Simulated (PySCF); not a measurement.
PySCF was given this input:
```python
from pyscf import gto, scf, mp

mol = gto.M(
    atom='''
C     1.590320   -0.665960    0.144317
N     0.227004   -0.207331    0.015185
C    -0.775813   -1.257263   -0.146716
C    -0.066071    1.071451    0.044350
O    -1.102813    1.683424   -0.041154
H     2.250992    0.190209    0.258912
H     1.690987   -1.315729    1.017717
H     1.886403   -1.230771   -0.743649
H    -1.753864   -0.790163   -0.232697
H    -0.567781   -1.836868   -1.048293
H    -0.763881   -1.922124    0.719240
''',
    basis='pcseg-0',
    charge=0,
    spin=1,
    verbose=3,
)

mf = scf.UHF(mol)
mf.kernel()

pt = mp.MP2(mf, frozen=5)
pt.kernel()
print('E(MP2) = %.10f' % pt.e_tot)
```

Question: What does this run give for the nuclear repulsion energy, SCF-reference Mulliken (on the basis functions themselves) charges in atom order, SCF-reference HOMO energy, MP2 correlation energy, number of basis functions, total energy?

Answer: 
| Quantity | Result |
|---|---|
| nuclear repulsion energy | 172.1102 Eh |
| SCF-reference Mulliken (on the basis functions themselves) charges in atom order | C1 -0.29, N2 -1.10, C3 -0.31, C4 0.85, O5 -0.62, H6 0.25, H7 0.24, H8 0.24, H9 0.27, H10 0.24, H11 0.24 |
| SCF-reference HOMO energy | -9.92 eV |
| MP2 correlation energy | -0.4925 Eh |
| number of basis functions | 57 |
| total energy | -246.1345 Eh |

These values belong to the state on which the SCF converged, which isn't shown to be the lowest.
